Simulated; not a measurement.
An input meant for BeMe(OH) (CH4BeO) (charge 0, singlet).

```yaml
crystal:
  periodic: [false, false, false]
  atoms:
    - {symbol: Be, position_ang: [-0.059280, -0.118569, -0.628441]}
    - {symbol: C, position_ang: [-0.065801, 0.104728, 1.047021]}
    - {symbol: H, position_ang: [0.951013, 0.091706, 1.469780]}
    - {symbol: H, position_ang: [-0.633851, -0.690437, 1.556401]}
    - {symbol: D, position_ang: [-0.524331, 1.063745, 1.335007]}
    - {symbol: O, position_ang: [-0.128831, -0.355176, -2.033204]}
    - {symbol: H, position_ang: [0.461081, -0.095986, -2.746564]}
basis:
  gaussian: {orbitals: def2-TZVP}
hamiltonian: {xc: {name: r2SCAN0}}
scf: {omitted_lower_state_checks: [starts]}
output: {forces: true}
```

```sh
$ dft run in.yaml --threads 4 --pin off --events-out ev --progress --plain --max-ram 3916MiB
```

Output, abridged:

```
Error: YAML parse error: error: line 8 column 16: `D` is not an element symbol (H … Og, case-exact)
 6 |     - {symbol: H, position_ang: [0.951013, 0.091706, 1.469780]}
 7 |     - {symbol: H, position_ang: [-0.633851, -0.690437, 1.556401]}
 8 |     - {symbol: D, position_ang: [-0.524331, 1.063745, 1.335007]}
 9 |     - {symbol: O, position_ang: [-0.128831, -0.355176, -2.033204]}
10 |     - {symbol: H, position_ang: [0.461081, -0.095986, -2.746564]}
```

Question: Something in this input is off. What?

Answer: An element symbol is wrong. The input was rejected before any iteration.

Cost: the run behind this (7 atoms in its input) lasted 0.05 s of wall time on 4 threads of Arm Neoverse N1. The host was shared with other jobs. The program was a development build.
